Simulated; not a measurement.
The numbers below are computed, except where a source is named.
Problem. Po VI, configuration [Xe] 4f14 5d10 6s1 (the NIST ground configuration). Code: a radial shooting solver on a logarithmic mesh with Libxc functionals. Model: Dirac Kohn-Sham, PBE, spin-unpolarised, spherical densities, point nucleus. Some entries of the table are withheld. Estimate them.

orbital,occ.,eigenvalue (eV),<r> (bohr),r(max) (bohr)
1s1/2,2,-93170.49,0.01553,0.009468
2s1/2,2,-16844.88,(1),0.05545
2p1/2,2,-16190.98,0.05291,0.04041
2p3/2,4,-13733.88,0.06208,0.04836
3s1/2,2,(2),0.1681,0.1561
3p1/2,2,-3834.318,0.1587,0.1452
3p3/2,4,-3282.248,0.1754,0.1612
3d3/2,4,-2801.562,0.1521,0.1250
3d5/2,6,-2685.026,0.1571,0.1293
4s1/2,2,-1002.695,(3),0.3500
4p1/2,2,-873.8629,0.3704,0.3472
4p3/2,4,-736.8837,0.4052,0.3793
4d3/2,4,-528.1029,0.4078,0.3696
4d5/2,6,-502.5482,0.4188,0.3793
4f5/2,6,(4),0.4259,0.3325
5s1/2,2,-226.1322,0.8092,0.7538
4f7/2,8,(5),0.4319,0.3369
5p1/2,2,-180.7666,0.8578,0.7867
5p3/2,4,-153.5030,0.9433,0.8616
5d3/2,4,-89.1582,1.126,0.9778
5d5/2,6,-85.5697,1.160,1.006
6s1/2,1,-65.5357,1.836,1.694

Solution. 
(1) 2s1/2 <r> (bohr): 0.06464
(2) 3s1/2 eigenvalue (eV): -4129.470
(3) 4s1/2 <r> (bohr): 0.3698
(4) 4f5/2 eigenvalue (eV): -231.0406
(5) 4f7/2 eigenvalue (eV): -225.0586

The calculation behind this took 0.19 s of wall time on one thread (processor not recorded).
